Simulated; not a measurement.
Reactions of H4NOSb (`[NH2][SbH][OH]`).

Computed with an electronic-structure code on PBE0-D4/def2-TZVP structures; ΔE is electronic, products minus reactants. CCSD(T)/CBS is the MP2 limit (def2-TZVPP, def2-QZVPP) plus CCSD(T) − MP2 in def2-TZVPP, frozen cores. This one scheme is used for every species. DFT in def2-TZVPP. def2 core potentials past Kr. For As, Br, Ge, Sb, Ta outer-core shells are correlated without core-valence functions, which leaves a few kJ/mol of doubt a bond. Scalar relativity is left out up to krypton. One conformer a species, not always the lowest.

```csv
reaction,CCSD(T)/CBS(def2) (kJ/mol)
`[NH2][SbH][OH]` + `N=C(O)Br` → `[OH][SbH][Br]` + `N=C(N)O`,?
`[NH2][SbH][OH]` + `[CH3][Ta](=[O])([OH])[OH]` → `[CH3][SbH][OH]` + `[NH2][Ta](=[O])([OH])[OH]`,?
`[NH2][SbH][OH]` + `[SiH3]B[SiH2][SiH3]` → `[OH][SbH][SiH3]` + `NB[SiH2][SiH3]`,-179
`[NH2][SbH][OH]` + `CC[SiH](O)[SiH3]` → `[NH2][SbH][SiH3]` + `CC[SiH](O)O`,-129
`[NH2][SbH][OH]` + `OBN[SiH3]` → `[OH][SbH][NH][SiH3]` + `NBO`,?
`[NH2][SbH][OH]` + `[OH][Ge]([F])([F])[F]` → `[OH][SbH][OH]` + `[NH2][Ge]([F])([F])[F]`,-15
`[NH2][SbH][OH]` + `C=NB(F)F` → `C=[N][SbH][OH]` + `NB(F)F`,-56
`[NH2][SbH][OH]` + `CO[SiH](C)F` → `C[O][SbH][NH2]` + `C[SiH](O)F`,-2
`[NH2][SbH][OH]` + `CN[AsH]N` → `[NH2][SbH][NH2]` + `CN[AsH]O`,-6
`[NH2][SbH][OH]` + `CCC(N)=O` → `[CH3][SbH][NH2]` + `NC(=O)CO`,81
```

Q: Fill in the missing values. (Best estimate.)

A: the program gave: `[NH2][SbH][OH]` + `N=C(O)Br` → `[OH][SbH][Br]` + `N=C(N)O`: -151.8 kJ/mol; `[NH2][SbH][OH]` + `[CH3][Ta](=[O])([OH])[OH]` → `[CH3][SbH][OH]` + `[NH2][Ta](=[O])([OH])[OH]`: -68.0 kJ/mol; `[NH2][SbH][OH]` + `OBN[SiH3]` → `[OH][SbH][NH][SiH3]` + `NBO`: -16.4 kJ/mol.

Largest T1 diagnostic: 0.020, for `[CH3][Ta](=[O])([OH])[OH]`.

Wall times of runs on species here (5 to 15 atoms): PBE0-D4/def2-TZVPP single point (31 runs), 1.5 to 8.5 s each on 2 to 4 threads, plus one NVIDIA H100 GPU for one of the runs; PBE0-D4/def2-TZVP vibrational analysis (24 runs), 51 s to 4.4 min each on 2 to 4 threads. They ran on various AMD EPYC, Arm Neoverse and Intel Xeon processors (where recorded). Some hosts and some GPUs were shared with other jobs. The program was a development build.
